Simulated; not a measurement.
Gas-phase electronic energies from the program, PBE0-D4/def2-TZVP geometries. CCSD(T)/CBS is the MP2 limit (def2-TZVPP, def2-QZVPP) plus CCSD(T) − MP2 in def2-TZVPP, frozen cores. Functionals use def2-TZVPP. Each species was taken in one conformer, which may not be the lowest.

Reaction (isomerisation): `CC([SiH3])CCl` → `CC(C)[SiH2]Cl`

```tsv
species	PBE-D4 energy (Eh)
`CC([SiH3])CCl`	-868.98963
`CC(C)[SiH2]Cl`	-869.04735
```

Work out ΔE.

ΔE = (-869.04735) − (-868.98963) = -0.05772 Eh = -151.5 kJ/mol. CCSD(T)/CBS gives -158.5 kJ/mol.

Largest T1 diagnostic among the species: 0.010.

From PBE to PBE0 (25 % exact exchange), in def2-TZVPP and without D4, ΔE moves by −5.6 kJ/mol.

Wall times of runs on species here: CCSD(T)/def2-TZVPP single point (2 runs), 8.4 to 11 min each. They ran on 4 threads of AMD EPYC 7B13 or Arm Neoverse V2. Shared hosts; development build.
